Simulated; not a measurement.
Values are calculated unless marked as measured or tabulated.
Species: At III. Configuration: [Xe] 4f14 5d10 6p(up 2.5, down 2.5) 6s(up 0, down 0) (fractional occupations, a model configuration). Code: a radial shooting solver on a logarithmic mesh with Libxc functionals. Model: scalar-relativistic Kohn-Sham, PBEsol, spin-polarised, spherical densities, point nucleus.

Local quantities along the radius. ELF = 1/(1 + alpha^2) is the electron localisation function; alpha = (tau - tau_W)/tau_unif compares the Pauli kinetic energy density with that of the uniform gas (summed over spins). tau is taken from the large components.

```
   r/bohr * ELF (the largest magnitude, 1, reaches the edge; | marks zero)
0.0009247 |                                                      *
 0.001076 |                                                      *
 0.001243 |                                                      *
 0.001447 |                                                      *
 0.001685 |                                                      *
 0.001961 |                                                      *
 0.002265 |                                                      *
 0.002637 |                                                      *
  0.00307 |                                                      *
 0.003545 |                                                      *
 0.004128 |                                                      *
 0.004805 |                                                      *
 0.005549 |                                                      *
  0.00646 |                                                     *
 0.007521 |                                                     *
 0.008755 |                                                   *
  0.01011 |                                                 *
  0.01177 |                                             *
   0.0137 |                                     *
  0.01583 |                            *
  0.01842 |                     *
  0.02145 |                 *
  0.02477 |                   *
  0.02884 |                        *
  0.03357 |                                *
  0.03908 |                                      *
  0.04514 |                                        *
  0.05255 |                                      *
  0.06117 |                                *
  0.07065 |                       *
  0.08224 |                  *
  0.09574 |                     *
   0.1106 |                             *
   0.1287 |                                     *
   0.1499 |                                      *
   0.1745 |                               *
   0.2015 |                   *
   0.2346 |               *
   0.2731 |                        *
   0.3153 |                                   *
   0.3671 |                                       *
   0.4274 |                                   *
   0.4936 |                          *
   0.5746 |                 *
   0.6689 |                   *
   0.7787 |                              *
   0.8994 |                                    *
    1.047 |                                   *
    1.219 |                           *
    1.408 |                 *
    1.639 |             *
    1.908 |                 *
    2.203 |                          *
    2.565 |                                *
    2.986 |                               *
    3.476 |                       *
    4.015 |           *
    4.674 |   *
    5.441 |*
    6.283 *
    7.315 *
```

On this mesh the ELF has minima near r = 0.021, 0.082, 0.23, 0.57, 1.6 bohr, which separate the shells, and maxima near 0.045 (0.74), 0.15 (0.70), 0.37 (0.72), 0.90 (0.68), 2.6 (0.60).

Cost: the calculation behind this needed 0.31 s on one thread of Arm Neoverse V2. The host was shared with other jobs, which can slow a run.
